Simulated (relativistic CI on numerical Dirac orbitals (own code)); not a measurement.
Method of calculation: Dirac-Coulomb-Breit CI, orbitals from a KLI potential per configuration, QED by a radiative potential, unscaled Slater integrals (own radial code, finite nucleus).

Configuration list (outside the closed core [Ne]): 3s²3p⁶, 3s²3p⁵3d, 3s3p⁶3d, 3s²3p⁵4s, 3s²3p⁵4p, 3s²3p⁵4d, 3s²3p⁵4f, 3s3p⁶4s, 3s3p⁶4p, 3s²3p⁵5s, 3p⁶3d4p, 3s3p⁶4d, 3s²3p⁵5p, 3s3p⁶4f, 3s²3p⁵5d, 3s²3p⁵5f, 3s²3p⁵5g, 3s²3p⁵6s, 3s²3p⁵6p, 3s3p⁶5s, 3s²3p⁵6d, 3s3p⁶5p, 3p⁶3d², 3p⁵3d³, 3p⁵3d²4s, 3p⁵3d²4p, 3p⁵3d²4d, 3p⁵3d²4f, 3p⁶3d4s, 3p⁵3d4s², 3p⁵3d4s4p, 3p⁵3d4s4d, 3p⁵3d4s4f. Double excitations out of closed p, d and f shells are left out; levels of such configurations are missing from the list, as are those of other unlisted configurations, and high levels can miss mixing partners. These lack a partner that the ground configuration has and come out too high: 3s²3p⁵5s, 3s²3p⁵5p, 3s²3p⁵5d, 3s²3p⁵5f, 3s²3p⁵5g.

At this charge energies of transitions that change n are usually good to better than 1 %, and those within a shell (Δn = 0) to a few per cent.

Outline of the computed level scheme of Fl XCVII. Lowest level of each configuration: 3s²3p⁶ ¹S0 at 0.00 eV; 3s²3p⁵3d ³P°0 at 423.29 eV; 3s3p⁶3d ³D1 at 4112.88 eV; 3s²3p⁵4s ³P°2 at 5883.79 eV; 3s²3p⁵4p ³P1 at 6048.05 eV; 3s²3p⁵4d ³P°0 at 7510.09 eV; 3s²3p⁵4f ³D1 at 7897.55 eV; 3p⁶3d² ³F2 at 8254.91 eV; 3p⁵3d³ ³D°2 at 8684.52 eV.

Some strong electric-dipole decays among the lowest 45 levels: 3s²3p⁵4f ³G4 → 3s²3p⁵3d ³F°3 (1.4e+15 s⁻¹); 3s²3p⁵4f ³G5 → 3s²3p⁵3d ³F°4 (1.4e+15 s⁻¹); 3s²3p⁵4d ¹P°1 → 3s²3p⁶ ¹S0 (1.4e+15 s⁻¹); 3s²3p⁵4f ³F4 → 3s²3p⁵3d ³D°3 (1.2e+15 s⁻¹); 3s²3p⁵4f ¹F3 → 3s²3p⁵3d ¹D°2 (1.2e+15 s⁻¹); 3s²3p⁵4f ³F3 → 3s²3p⁵3d ³D°2 (1.1e+15 s⁻¹); 3s²3p⁵4f ¹D2 → 3s²3p⁵3d ¹P°1 (1.1e+15 s⁻¹); 3s²3p⁵4f ³D2 → 3s²3p⁵3d ³P°1 (8.7e+14 s⁻¹).

LS names give the leading component of a level, which can be under half, so a name can repeat, a term be missing and a line seem to break the LS rules.

Time and hardware: the calculation behind this took 5 s on one thread of Arm Neoverse V1. The host was shared with other jobs.
